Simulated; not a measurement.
Two isomers of CH4ClO2Si: A = `[CH2][Si](O)(O)Cl`•, B = `CO[SiH]([O])Cl`•.

Isolated molecules relaxed with PBE0-D4/def2-TZVP; ΔE leaves out vibrations. CBS: MP2 limit from def2 TZ/QZ plus the TZ coupled-cluster correction, frozen cores. DFT in def2-TZVPP. B3LYP here is the variant with VWN-RPA as its local correlation; programs differ in this. No spin–orbit coupling; open shells (•) take unrestricted orbitals. One conformer a species, not always the lowest.

Problem. Which isomer does CCSD(T)/CBS put lower? Give the gap. (Best estimate.)

Solution. The calculation gave: A, by 47.8 kcal/mol.

Problem. Give E(B) − E(A) in kcal/mol with ωB97M-V, CCSD(T)/def2-TZVPP, B2PLYP, PBE-D4, B3LYP, HF/def2-TZVPP, CCSD/def2-TZVPP. (An estimate is asked.)

Solution. The program gave: ωB97M-V 45.0, CCSD(T)/def2-TZVPP 45.5, B2PLYP 44.6, PBE-D4 42.4, B3LYP 41.4, HF/def2-TZVPP 34.7, CCSD/def2-TZVPP 45.0. None reverses the order clearly.

Largest T1 diagnostic: 0.015.

The D4 term adds +0.8 kcal/mol with B3LYP and +0.4 kcal/mol with PBE0; it sums over pairs of atoms, weighted by their polarisabilities, and B3LYP, whose exchange is more repulsive, gets the larger term. In def2-TZVPP, CCSD(T) changes the Hartree–Fock value by +10.7 kcal/mol (the triples alone add +0.5 kcal/mol) and MP2 changes it by +17.3 kcal/mol.

Wall times of runs on species here (9 atoms): PBE-D4/def2-TZVPP single point (2 runs), 4.5 to 11 s each; wB97M-V/def2-TZVPP single point (2 runs), 20 to 56 s each. They ran on 2 threads of AMD EPYC 7R13. The hosts were shared, and the program was a development build.
